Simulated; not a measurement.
Results of a calculation; reference values are marked as such.
Valence configurations of Bh+ (all share [Rn]). Level of theory: Dirac Kohn-Sham, PBE, spin-unpolarised, spherical densities, finite nucleus; open shells are shared between the two j in proportion to 2j + 1; Fermi nuclear charge, rms radius 5.97 fm (estimated from 0.836 A^(1/3) + 0.57 fm) (a radial shooting solver on a logarithmic mesh with Libxc functionals). Energies are relative to 5f14 6d4 7s2; eigenvalues in eV.

5f14 6d4 7s2: E (eV) 0.000; e(5f5/2) -47.504; e(5f7/2) -43.417; e(6d3/2) -14.151; e(6d5/2) -12.292
5f14 6d4 7s1.5 7p0.5: E (eV) 3.816; e(5f5/2) -48.441; e(5f7/2) -44.353; e(6d3/2) -14.938; e(6d5/2) -13.046; e(7p1/2) -9.589
5f14 6d3 7s2 7p1: E (eV) 6.324; e(5f5/2) -51.206; e(5f7/2) -47.113; e(6d3/2) -16.844; e(6d5/2) -14.827; e(7p1/2) -10.542
5f14 6d4 7p2: E (eV) 15.726; e(5f5/2) -51.128; e(5f7/2) -47.038; e(6d3/2) -17.155; e(6d5/2) -15.165; e(7p1/2) -10.984
5f13 6d5 7s2: E (eV) 34.464; e(5f5/2) -53.448; e(5f7/2) -49.230; e(6d3/2) -15.479; e(6d5/2) -13.402
5f13 6d6 7s1: E (eV) 35.863; e(5f5/2) -51.628; e(5f7/2) -47.414; e(6d3/2) -14.324; e(6d5/2) -12.340
5f13 6d4 7s2 7p1: E (eV) 41.884; e(5f5/2) -57.261; e(5f7/2) -53.038; e(6d3/2) -18.292; e(6d5/2) -16.057; e(7p1/2) -10.817
5f13 6d4 7s1.5 7p1.5: E (eV) 46.200; e(5f5/2) -58.168; e(5f7/2) -53.944; e(6d3/2) -19.051; e(6d5/2) -16.785; e(7p1/2) -11.288
5f12 6d4.5 7s1 7p2.5: E (eV) 96.359; e(5f5/2) -67.080; e(5f7/2) -62.722; e(6d3/2) -22.625; e(6d5/2) -20.039; e(7p1/2) -12.697
5f12 6d4 7s1.5 7p2.5: E (eV) 97.056; e(5f5/2) -68.159; e(5f7/2) -63.797; e(6d3/2) -23.293; e(6d5/2) -20.657; e(7p1/2) -12.952

NIST lists [Rn] 5f14 6d4 7s2 as the ground configuration; this level of theory agrees among the configurations tried. The energies are those of spherical spin-averaged densities, not of single terms.

Cost: 10 timed runs behind this took 0.22 to 0.24 s of wall time each (median 0.23 s), on one thread (processor not recorded).
